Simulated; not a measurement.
Consider the substitution at a C–C bond: `C=CCF` + `BO` → `BOCF` + `C=C`.

Isolated molecules relaxed with PBE0-D4/def2-TZVP; ΔE leaves out vibrations. CBS: MP2 limit from def2 TZ/QZ plus the TZ coupled-cluster correction, frozen cores. This one scheme is used for every species. DFT in def2-TZVPP. B3LYP here is the variant with VWN-RPA as its local correlation; programs differ in this. HSE06 is defined as in plane-wave codes. One conformer a species, not always the lowest.

| level | ΔE (kJ/mol) | difference from CCSD(T)/CBS |
| --- | --- | --- |
| LDA (SPW92) | 35.3 | 3.5 |
| PBE-D4 | 33.1 | 1.3 |
| revPBE-D4 | 33.0 | 1.2 |
| BLYP-D4 | 28.2 | -3.6 |
| B97M-V | 32.6 | 0.8 |
| PBE0-D4 | 33.4 | 1.6 |
| B3LYP-D4 | 28.9 | -2.9 |
| r2SCANh-D4 | 32.1 | 0.3 |
| r2SCAN0-D4 | 32.2 | 0.4 |
| HSE06-D4 | 33.3 | 1.5 |
| BHLYP-D4 | 27.8 | -4.0 |
| CAM-B3LYP-D4 | 28.2 | -3.6 |
| ωB97X-V | 28.8 | -3.0 |
| ωB97M-V | 30.8 | -1.0 |
| B2PLYP | 28.9 | -2.9 |
| PBE-QIDH | 32.8 | 1.0 |
| PBE | 32.3 | 0.5 |
| revPBE | 31.1 | -0.7 |
| BLYP | 26.6 | -5.2 |
| r2SCAN | 31.7 | -0.1 |
| PBE0 | 32.7 | 0.9 |
| B3LYP | 27.7 | -4.1 |
| r2SCANh | 31.9 | 0.1 |
| r2SCAN0 | 32.0 | 0.2 |
| HSE06 | 32.7 | 0.9 |
| CAM-B3LYP | 27.6 | -4.2 |
| RPA@PBE/def2-TZVPP | 25.7 | -6.1 |
| HF/def2-SVP | 21.0 | -10.8 |
| MP2/def2-SVP | 33.5 | 1.7 |
| CCSD/def2-SVP | 28.9 | -2.9 |
| HF/def2-TZVPP | 20.4 | -11.4 |
| MP2/def2-TZVPP | 33.6 | 1.8 |
| SCS-MP2/def2-TZVPP | 29.8 | -2.0 |
| CCSD(T)/def2-TZVPP | 29.1 | -2.7 |
| HF/def2-QZVPP | 20.1 | -11.7 |
| MP2/def2-QZVPP | 35.0 | 3.2 |
| SCS-MP2/def2-QZVPP | 31.3 | -0.5 |
| HF/CBS(def2) | 20.1 | -11.7 |
| MP2/CBS(def2) | 36.2 | 4.4 |
| CCSD/CBS(def2) | 31.6 | -0.2 |
| CCSD(T)/CBS | 31.8 | 0 |

Largest T1 diagnostic among the species: 0.014.

At CCSD(T), def2-SVP lies −3.0 kJ/mol from the extrapolated value and def2-TZVPP −2.7 kJ/mol. In def2-TZVPP, CCSD(T) changes the Hartree–Fock value by +8.8 kJ/mol (the triples alone add +0.2 kJ/mol) and MP2 changes it by +13.2 kJ/mol. Leaving LDA and LC-ωPBE aside and taking each functional with its dispersion term where it has one, the values spread over 5.6 kJ/mol, from BHLYP-D4 to PBE0-D4. LDA lies +3.0 kJ/mol from PBE without D4.

CCSD(T)/CBS has its own doubt, a few kJ/mol and more with outer-core shells, so smaller differences from it don't rank the levels.

Wall times of runs on species here (5 to 9 atoms): HSE06-D4/def2-TZVPP single point, 0.86 s; PBE-D4/def2-TZVPP single point (4 runs), 0.65 to 2.3 s each; B3LYP-D4/def2-TZVPP single point (4 runs), 0.85 to 3 s each; r2SCANh-D4/def2-TZVPP single point (4 runs), 0.96 to 3.9 s each; wB97M-V/def2-TZVPP single point (4 runs), 2 to 8 s each; PBE0-D4/def2-TZVP vibrational analysis (4 runs), 12 to 89 s each. They ran on 2 threads of AMD EPYC 7R13 or Arm Neoverse V1 (where recorded). Some hosts were shared, and the program was a development build.
